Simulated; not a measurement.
Reactions of C3H8Sn (`C=C[CH2][SnH3]`).

Calculated with an electronic-structure code (gas phase, PBE0-D4/def2-TZVP geometries, no zero-point term in ΔE). CCSD(T)/CBS adds triple-zeta CCSD(T) − MP2 to the extrapolated MP2 energy (def2 sets, frozen cores). This one scheme is used for every species, atoms too. Functionals use def2-TZVPP. Open shells (•) are unrestricted, without spin–orbit coupling. Spin–orbit coupling would lower the free atoms: a little for C; strongly for Sn. Elements past krypton have def2 core potentials. Bonds to Sn are less sure, by a few kJ/mol each and by 10 to 20 or more in all where they break to atoms, as the def2 sets lack core-valence functions. Each species was taken in one conformer, which may not be the lowest.

```
                                                              reaction  HF/CBS(def2) (eV)  B2PLYP (eV)  PBE-D4 (eV)
                    `C=C[CH2][SnH3]` + NH₃ → `N[CH2][SnH3]` + ethylene               0.58         0.67         0.70
                 `C=C[CH2][SnH3]` + CH₃SH → `CS[CH2][SnH3]` + ethylene               0.19         0.18         0.20
  `C=C[CH2][SnH3]` + `[F][AlH][F]` → `C=C[CH2][Al]([F])[F]` + `[SnH4]`              -0.11        -0.15        -0.23
                 `C=C[CH2][SnH3]` → `C=[CH][SnH3]` + `[CH2]` (triplet)               3.08         4.55         4.76
                    `C=C[CH2][SnH3]` + `CCS` → `CC[S][SnH3]` + propene              -0.83        -0.76        -0.76
`C=C[CH2][SnH3]` + `O[SiH2][SiH3]` → `[SiH3][SiH2][O][SnH3]` + propene              -0.81        -0.61        -0.47
                                  `C=C[CH2][SnH3]` → 3 C• + 8 H• + Sn•              32.40        43.02        44.07
         `C=C[CH2][SnH3]` + `C[SiH2]Cl` → `C[SiH](Cl)[SnH3]` + propene              -0.39        -0.40        -0.50
           `C=C[CH2][SnH3]` + `OC(F)(F)F` → `C=CCOC(F)(F)F` + `[SnH4]`               0.50         0.65         0.67
                  `C=C[CH2][SnH3]` + CH₃NH₂ → `N[CH2][SnH3]` + propene               0.11         0.12         0.13
```

Q: Give the CCSD(T)/CBS values in the same order. (An estimate is asked.)

A: The calculation gave: 0.71, 0.15, -0.10, 4.66, -0.77, -0.57, 43.64, -0.41, 0.72, 0.13 eV.

Largest T1 diagnostic: 0.014, for `[SiH3][SiH2][O][SnH3]`.

Wall-clock times of runs on species here (3 to 13 atoms): PBE0-D4/def2-TZVPP single point (21 runs), 0.35 to 4.2 s each on 2 to 4 threads, plus one NVIDIA H100 GPU for one of the runs; PBE-D4/def2-TZVPP single point (21 runs), 0.4 to 3.9 s each on 2 to 4 threads, plus one NVIDIA H100 GPU for one of the runs; PBE0-D4/def2-TZVP relaxation (21 runs), 2.4 to 45 s each on 2 to 4 threads, plus one NVIDIA H100 GPU for one of the runs; PBE0-D4/def2-TZVP vibrational analysis (17 runs), 1.9 s to 13 min each on 2 to 4 threads. They ran on various AMD EPYC, Arm Neoverse and Intel Xeon processors (where recorded). Some hosts and some GPUs were shared with other jobs. The program was a development build.
